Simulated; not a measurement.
All-electron atom: W+ in [Xe] 4f14 5d4 6s1.

Calculated with a radial shooting solver on a logarithmic mesh with Libxc functionals: Dirac Kohn-Sham, PBE, spin-unpolarised, spherical densities, point nucleus; open shells are shared between the two j in proportion to 2j + 1; speed of light set to 102.777 atomic units (0.75 times the physical value, a model run).

Energy parts (eV):
part                       energy
total                  -465560.40
kinetic                 605347.00
electron-nucleus      -1238105.97
Hartree                 176631.70
exchange-correlation     -9433.13

Orbitals (lengths in bohr, moments of r in powers of bohr; <r^-3> diverges for s and p1/2):
| orbital | occ. | eigenvalue (eV) | <1/r> | <r^-3> | <r> |
|---|---|---|---|---|---|
| 1s1/2 | 2 | -75608.81 | 105.5 | - | 0.01636 |
| 2s1/2 | 2 | -13670.57 | 26.64 | - | 0.06839 |
| 2p1/2 | 2 | -13030.37 | 26.43 | - | 0.05517 |
| 2p3/2 | 4 | -10111.22 | 18.17 | 18290 | 0.07048 |
| 3s1/2 | 2 | -3172.571 | 9.279 | - | 0.1832 |
| 3p1/2 | 2 | -2901.414 | 9.130 | - | 0.1732 |
| 3p3/2 | 4 | -2263.340 | 7.011 | 4330 | 0.2021 |
| 3d3/2 | 4 | -1857.628 | 6.878 | 735.1 | 0.1766 |
| 3d5/2 | 6 | -1743.867 | 6.497 | 546.6 | 0.1847 |
| 4s1/2 | 2 | -679.3371 | 3.774 | - | 0.4134 |
| 4p1/2 | 2 | -568.3175 | 3.635 | - | 0.4171 |
| 4p3/2 | 4 | -417.9628 | 2.923 | 1020 | 0.4814 |
| 4d3/2 | 4 | -255.1474 | 2.693 | 153.2 | 0.4986 |
| 4d5/2 | 6 | -232.6502 | 2.559 | 109.6 | 0.5193 |
| 4f5/2 | 6 | -35.9578 | 2.066 | 19.09 | 0.6178 |
| 4f7/2 | 8 | -32.2542 | 2.010 | 17.48 | 0.6366 |
| 5s1/2 | 2 | -103.7979 | 1.431 | - | 0.9763 |
| 5p1/2 | 2 | -70.1419 | 1.282 | - | 1.071 |
| 5p3/2 | 4 | -47.9156 | 1.037 | 143.4 | 1.273 |
| 5d3/2 | 1.6 | -11.7823 | 0.6770 | 9.473 | 1.944 |
| 5d5/2 | 2.4 | -10.4705 | 0.6302 | 6.264 | 2.082 |
| 6s1/2 | 1 | -14.0806 | 0.4771 | - | 2.693 |
| 6p1/2 | 0 | -8.3280 | 0.3751 | - | 3.382 |
| 6p3/2 | 0 | -6.5435 | 0.3126 | 11.68 | 4.007 |

The highest occupied level is 5d5/2 at -10.470 eV. The density falls to 0.001 e/bohr^3 at r = 4.26 bohr.

The run behind this took 0.28 s of wall time on one thread (processor not recorded).
